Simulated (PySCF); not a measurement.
# Electron correlation in Th(77+) (thorium, charge +77)

[Ne] 3s2 3p1, 2P determinant. Computed with PySCF 2.14 in an even-tempered Gaussian basis (16 s from 26 bohr⁻², ratio 2.5; 12 p from 34 bohr⁻², ratio 2.5; 4 d from 130 bohr⁻², ratio 2.7; 4 f from 190 bohr⁻², ratio 2.7), with scalar relativity by spin-free X2C-1e. Frozen: 1s2; 11 electrons correlated; the 16 highest virtual orbitals of each spin left out.

| level | correlation energy (mhartree) |
| --- | --- |
| CCSD | -533.19 |
| (T) | -0.21 |
| CCSD(T) | -533.40 |

Diagnostics: T1 = 0.00014, D1 = 0.0006, largest double amplitude 0.019.

Q: Is a single reference adequate?

A: Yes, within this model without spin-orbit coupling: T1 lies below 0.03 and no double amplitude reaches 0.07.

At this charge the one-electron X2C treatment keeps the bare 1/r₁₂, with no two-electron picture change or Breit term. The effect here is smaller than on the frozen 1s shell; and a scalar Hamiltonian misses the large spin-orbit splitting of the p shells, which matters for ns² → np² pairs.
